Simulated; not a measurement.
Effect of the nuclear size on the californium ion Cf+, [Rn] 5f10 7s1. Method: Dirac Kohn-Sham, BLYP, spin-unpolarised, spherical densities, finite nucleus; open shells fill j = l - 1/2 first; Fermi nuclear charge, rms radius 5.84 fm; computed with a radial shooting solver on a logarithmic mesh with Libxc functionals. The rms radius is varied about that value; shifts are against it.

rms radius (fm)  total energy shift (eV)  density at nucleus (e/bohr^3)  1s1/2 shift (meV)  2s1/2 shift (meV)  5p1/2 shift (meV)  6s1/2 shift (meV)  6p1/2 shift (meV)  7s1/2 shift (meV)  7p1/2 (empty) shift (meV)
4.8384                              -209                      1.164e+07             -79400             -14300              -20.4              -48.9              -1.82              -4.32                      0.516
5.5513                             -62.3                      1.063e+07             -23600              -4260              -6.09              -14.5             -0.544              -1.28                      0.153
5.8435                                 0                      1.028e+07              0.000              0.000              0.000              0.000              0.000              0.000                      0.000
6.3168                               103                      9.765e+06              39200               7050               10.1               24.1              0.908               2.12                     -0.253
7.094                                279                      9.042e+06             106000              19000               27.4               64.9               2.47               5.73                     -0.681

Slopes of the eigenvalues against <r^2> in GHz/fm^2, as finite differences over the two radii next to the reference (eigenvalue slopes, not the field-shift constants of lines): 1s1/2 1670000, 2s1/2 301000, 5p1/2 431, 6s1/2 1030, 6p1/2 38.6, 7s1/2 90.7, 7p1/2 (empty) -10.8.

Run times: 5 timed runs behind this needed 0.23 to 0.24 s of wall time each (median 0.23 s), on one thread (processor not recorded).
